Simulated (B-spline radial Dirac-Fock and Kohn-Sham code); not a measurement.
Calculated with a radial atomic solver, using relaxed Dirac-Fock hole states (ΔSCF) with Breit and QED corrections and a finite nucleus. Free atoms and ions in their tabulated ground configurations, energies from the vacuum level.

**Question.** Order these levels by binding energy, lowest first.
A. Hs²⁺ 4f7/2
B. Fm²⁺ 4p1/2
C. Bh³⁺ 4d5/2
D. Sb²⁺ 3s
E. Ac²⁺ 4p1/2
F. Tb 3d5/2

**Answer.** A (863.1 eV), D (976.5 eV), E (1143.8 eV), F (1243.1 eV), C (1331.4 eV), B (1778.7 eV).
